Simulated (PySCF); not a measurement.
The isolated species Cu(SMe2)(SMe), `C[S][Cu]<-[S](C)C` is ionised with synchrotron light (hν = 3300.0 eV). Calculated photoelectron kinetic energies of its computed core levels, recoil neglected:

| line | kinetic energy (eV) |
| --- | --- |
| 1 | 3009.94 |
| 2 | 3008.23 |
| 3 | 2362.39 |
| 4 | 2341.74 |
| 5 | 825.35 |
| 6 | 821.64 |

Method: delta-SCF UKS SCAN, pcX-2 on the ionised atom (unc-x2c-TZVPall on a metal), pcseg-1 elsewhere, spin-free X2C in PySCF 2.14.0.

Problem. Convert to binding energies and name the level and atom behind each line. Bonds: Cu1–S2, Cu1–S11, S2–C3, S2–C4, S11–C12. Hydrogens: H5, H6, H7 on C3; H8, H9, H10 on C4; H13, H14, H15 on C12.

Solution. Against the vacuum level, binding energy = hν − kinetic energy.

```tsv
line	binding energy (eV)	level	atoms	environment
1	290.06	C 1s	C12	carbon bonded to S and 3 H
2	291.77	C 1s	C3/C4	carbon bonded to S and 3 H
3	937.61	Cu 2p3/2	Cu1	copper bonded to 2 S
4	958.26	Cu 2p1/2	Cu1	copper bonded to 2 S
5	2474.65	S 1s	S11	sulfur bonded to C and Cu
6	2478.36	S 1s	S2	sulfur bonded to 2 C and Cu
```

Problem. Where does line 1 move with hν = 1253.6 eV?

Solution. To 1253.6 − 290.06 = 963.54 eV; every photoline shifts by the change in photon energy, -2046.4 eV.

Lowest listed C 1s: C12, bonded to S and 3 H. Highest, 1.71 eV above it: C3/C4, bonded to S and 3 H.

Problem. Express the binding energy of S 1s of S11 in atomic units and per mole.

Solution. 2474.65 eV = 90.9417 Eh = 238767 kJ/mol.

Other core shells, valence and Auger electrons aren't listed. One atom of each set of topologically equivalent atoms was ionised and stands for the set; in this conformer not all members are related by symmetry, and their own values weren't computed. Not every level is listed. Spin–orbit coupling isn't in the SCF: each 2p doublet comes from a relaxed spin-free hole plus a matrix of the shell (mean-field spin–orbit coupling and the ground-state 2p splitting), with 2p3/2 averaged over its two sublevels. 2p1/2 minus 2p3/2 (ligand field included): Cu 20.65 eV. Satellites of the metal's 2p lines aren't described. Isolated species at its PBE0-D3(BJ)/def2-SVP geometry, gas phase. Metal 2p energies of this one-determinant scheme are less reliable than its 1s energies.

On one thread, Arm Neoverse V1 (aarch64), no GPU, on a shared host, this took 83 s and 0.76 GiB of memory at its peak.
